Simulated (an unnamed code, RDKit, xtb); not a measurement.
Molecule: C3H5FO2, charge 0, multiplicity 1. SMILES: C[C@H](F)C(=O)O

Atoms: C1, C2, F3, C4, O5, O6, H7, H8, H9, H10, H11. Bonds: C1-C2, C1-H7, C1-H8, C1-H9, C2-F3, C2-C4, C2-H10, C4-O5, C4-O6, O6-H11.

Optimised bond lengths (Å) and angles (degrees) at several levels: GFN-FF with xtb; UFF with RDKit; B3LYP-D3(BJ)/def2-TZVP with the unnamed code.

```csv
coordinate,GFN-FF,UFF,B3LYP-D3(BJ)/def2-TZVP
C1-C2,1.514,1.525,1.518
C1-H7,1.089,1.111,1.090
C1-H8,1.091,1.111,1.089
C2-F3,1.338,1.384,1.388
C2-C4,1.511,1.497,1.521
C2-H10,1.103,1.112,1.092
C4-O5,1.208,1.260,1.203
C4-O6,1.343,1.392,1.341
C2-C1-H7,109.6,110.4,110.2
C2-C1-H8,111.2,110.3,109.9
```
